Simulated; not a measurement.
Q: These are the eigenvalues of the occupied orbitals of an atom or ion with whole-number occupations (hartree). All-electron calculation, Dirac Kohn-Sham, relativistic LDA (MacDonald-Vosko exchange, VWN5 correlation), spin-unpolarised, spherical densities, finite nucleus; Fermi nuclear charge, rms radius of each element as measured or else 0.836 A^(1/3) + 0.57 fm. Program: a radial shooting solver on a logarithmic mesh with Libxc functionals.

| orbital | eigenvalue |
|---|---|
| 1s1/2 | -4921.109 |
| 2s1/2 | -1036.118 |
| 2p1/2 | -1006.565 |
| 2p3/2 | -825.8384 |
| 3s1/2 | -351.4298 |
| 3p1/2 | -338.1192 |
| 3p3/2 | -294.5967 |
| 3d3/2 | -274.1392 |
| 3d5/2 | -265.4372 |
| 4s1/2 | -164.5885 |
| 4p1/2 | -158.5923 |
| 4p3/2 | -144.0265 |
| 4d3/2 | -134.9732 |

Which element is it, and in what charge state? The configuration may be excited. Open shells, if any, fill j = l - 1/2 first.

A: Z = 97, berkelium, charge +58: Bk58+ in [Kr] 4d3. The list shows which subshells hold electrons but not how many an open one holds; the 1s level, -4921.1 hartree, gives Z - s = 99.2 by -(Z - s)^2/2, which with screening and relativity narrows Z to a few neighbours, and the depths of the outer levels then fix element, charge and occupations together.

Time and hardware: the calculation behind this needed 0.09 s of wall time on one thread (processor not recorded).
